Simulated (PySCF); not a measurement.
Intended: CHF$_{2}$ (SMILES F[CH-]F), charge -1, singlet, at a GFN2-xTB geometry (with the correct input its highest filled SCF level lies just above zero, so its values depend strongly on the basis, on diffuse functions most of all), WB97X/6-31G* run with PySCF.

PySCF was given this input:
```python
from pyscf import gto, scf, dft

mol = gto.Mole()
mol.atom = '''
    C    -0.122049   -0.004221    0.645091
    F    -0.023478    1.132899   -0.272100
    F     0.003141   -1.130746   -0.281877
    H     0.915325    0.005947    1.115243
'''
mol.basis = '6-31g*'
mol.charge = -1
mol.spin = 0
mol.verbose = 4
mol.build()

mf = dft.RKS(mol)
mf.xc = 'wb97x'
mf.omega = 0
mf.kernel()
```

Output, abridged:

```
PySCF version 2.14.0

[INPUT] verbose = 4
[INPUT] num. atoms = 4
[INPUT] num. electrons = 26
[INPUT] charge = -1
[INPUT] spin (= nelec alpha-beta = 2S) = 0
[INPUT] symmetry False subgroup None
[INPUT] Mole.unit = angstrom
[INPUT] Symbol           X                Y                Z      unit          X                Y                Z       unit  Magmom
[INPUT]  1 C     -0.122049000000  -0.004221000000   0.645091000000 AA   -0.230639183777  -0.007976533972   1.219045315422 Bohr   0.0
[INPUT]  2 F     -0.023478000000   1.132899000000  -0.272100000000 AA   -0.044366989953   2.140868836794  -0.514194478494 Bohr   0.0
[INPUT]  3 F      0.003141000000  -1.130746000000  -0.281877000000 AA    0.005935629757  -2.136800256447  -0.532670330814 Bohr   0.0
[INPUT]  4 H      0.915325000000   0.005947000000   1.115243000000 AA    1.729713564968   0.011238201263   2.107503832338 Bohr   0.0

nuclear repulsion = 65.470873014012
number of shells = 20
number of NR pGTOs = 85
number of NR cGTOs = 44
basis = 6-31g*
ecp = {}

******** <class 'pyscf.dft.rks.RKS'> ********
method = RKS
initial guess = minao
damping factor = 0
level_shift factor = 0
DIIS = <class 'pyscf.scf.diis.CDIIS'>
diis_start_cycle = 1
diis_space = 8
diis_damp = 0
SCF conv_tol = 1e-09
SCF conv_tol_grad = None
SCF max_cycles = 50
direct_scf = True
direct_scf_tol = 1e-13
XC library pyscf.dft.libxc version 7.1.2
    S. Lehtola, C. Steigemann, M. J. T. Oliveira, and M. A. L. Marques,  SoftwareX 7, 1–5 (2018)
XC functionals = wb97x
    J.-D. Chai and M. Head-Gordon,  J. Chem. Phys. 128, 084106 (2008)
radial grids:
    Treutler-Ahlrichs [JCP 102, 346 (1995); DOI:10.1063/1.469408] (M4) radial grids

becke partition: Becke, JCP 88, 2547 (1988); DOI:10.1063/1.454033
pruning grids: <function nwchem_prune>
grids dens level: 3
symmetrized grids: False
atomic radii adjust function: <function treutler_atomic_radii_adjust>
small_rho_cutoff = 0
Set gradient conv threshold to 3.16228e-05
Initial guess from minao.
tot grids = 52456
init E= -255.938694277507
  HOMO = -0.507565890451184  LUMO = -0.202052931527837  gap/eV = 8.31343
cycle= 1 E= -256.811641326126  delta_E= -0.873  |g|= 1.18  |ddm|= 2.03
  HOMO = -0.321742090732287  LUMO = 0.346805134350844  gap/eV = 18.19210
cycle= 2 E= -257.040307221521  delta_E= -0.229  |g|= 0.506  |ddm|= 1.02
  HOMO = -0.336658035699076  LUMO = 0.395850164037605  gap/eV = 19.93256
cycle= 3 E= -257.084532431564  delta_E= -0.0442  |g|= 0.0661  |ddm|= 0.299
  HOMO = -0.354156766474048  LUMO = 0.399324519250774  gap/eV = 20.50327
cycle= 4 E= -257.087907928669  delta_E= -0.00338  |g|= 0.025  |ddm|= 0.144
  HOMO = -0.349475330918449  LUMO = 0.407012699958193  gap/eV = 20.58509
cycle= 5 E= -257.088560544839  delta_E= -0.000653  |g|= 0.00973  |ddm|= 0.071
  HOMO = -0.351199444752874  LUMO = 0.406661977731485  gap/eV = 20.62246
cycle= 6 E= -257.088671878176  delta_E= -0.000111  |g|= 0.0023  |ddm|= 0.0352
  HOMO = -0.351109059065224  LUMO = 0.406844695136699  gap/eV = 20.62497
cycle= 7 E= -257.088677031021  delta_E= -5.15e-06  |g|= 0.000479  |ddm|= 0.00679
  HOMO = -0.351133627353653  LUMO = 0.406746940366257  gap/eV = 20.62298
cycle= 8 E= -257.088677209758  delta_E= -1.79e-07  |g|= 8.91e-05  |ddm|= 0.00126
  HOMO = -0.351122093705991  LUMO = 0.406752016979099  gap/eV = 20.62280
cycle= 9 E= -257.088677215324  delta_E= -5.57e-09  |g|= 1.69e-05  |ddm|= 0.000223
  HOMO = -0.351123381058768  LUMO = 0.406749400040838  gap/eV = 20.62277
cycle= 10 E= -257.088677215509  delta_E= -1.85e-10  |g|= 3.69e-06  |ddm|= 3.39e-05
  HOMO = -0.351122799144131  LUMO = 0.406749635687048  gap/eV = 20.62276
Extra cycle  E= -257.088677215517  delta_E= -7.84e-12  |g|= 1.77e-06  |ddm|= 4.78e-06
converged SCF energy = -257.088677215517
```

### Question
Why isn't this the intended calculation, and what should change?

### Answer
mf.omega = 0 was set on a range-separated functional. The run ends without an error, but with the wrong result: -257.08868 Eh against -238.23395 Eh for the correct input (-18.85 Eh). Mend: drop the line.
```diff
 mf.xc = 'wb97x'
-mf.omega = 0
 mf.kernel()
```
